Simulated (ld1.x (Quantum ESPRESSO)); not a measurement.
## Building the TM potential for praseodymium (Pr) (LDA (PZ), scalar-relativistic).

ld1.x (Quantum ESPRESSO) 7.5 input, shortened:

```
&input
   title='Pr', zed=59., rel=1, dft='PZ', iswitch=3,
   config='[Xe] 4f2 5d1.5 6s1.5 6p0'
 /
 &inputp
   pseudotype=2, tm=.true., lloc=-1, rcloc=2.20,
   nlcc=.true., rcore=2.15
 /
3
5S  1  0   2.00   0.00  2.60  2.60  0.0
5P  2  1   6.00   0.00  2.30  2.30  0.0
5D  3  2   1.50   0.00  3.00  3.00  0.0
 &test
   configts(1)='5s2 5p6 5d1.5 6s1.5 6p0'
 /
```

Occupied shells without a wave of their own: 6s. They enter only through the test configuration that unscreens the potential, and ld1.x also counts them in the model core charge.

All-electron outer shells of the reference configuration (LDA (PZ), scalar-relativistic, ld1.x):

| shell | level (eV) | outermost node (bohr) | outermost maximum (bohr) |
| --- | --- | --- | --- |
| 4d | -115.96 | 0.30 | 0.64 |
| 5s | -41.47 | 0.73 | 1.33 |
| 5p | -23.28 | 0.79 | 1.51 |
| 4f | -5.61 | – | 0.68 |
| 6s | -3.68 | 1.78 | 3.66 |
| 5d | -2.64 | 0.90 | 2.17 |
| 6p | -1.27 | 2.12 | 4.94 |

What the tests gave:

* Cutoffs needed: 25 Ry and 40 Ry (the cutoffs (Ry, on a coarse ladder) from which the occupation-weighted sum of valence levels, in a spherical-Bessel basis at the reference potential, stays within 10 and 1 mRy of its value at 400 Ry)
* Ghost test: no extra level below or beside the all-electron valence levels (s, p, d, f tested) (spherical-Bessel basis up to 400 Ry, 20 bohr box)
* Largest excitation error: -1553 meV (all-electron minus pseudo) for 5s2 5p6 5d1 6s0 6p0, out of 7 test configurations

The potential misses its own reference levels by up to 0.4 eV. ld1.x takes every shell without a wave as core, so the model core holds the 6s electrons as well and exchange and correlation see them twice. This cancels in the reference configuration, but the file is broken for other ones, and its errors say nothing about a proper core correction.

Generation and tests took about 2.8 s on one core of a shared server CPU.
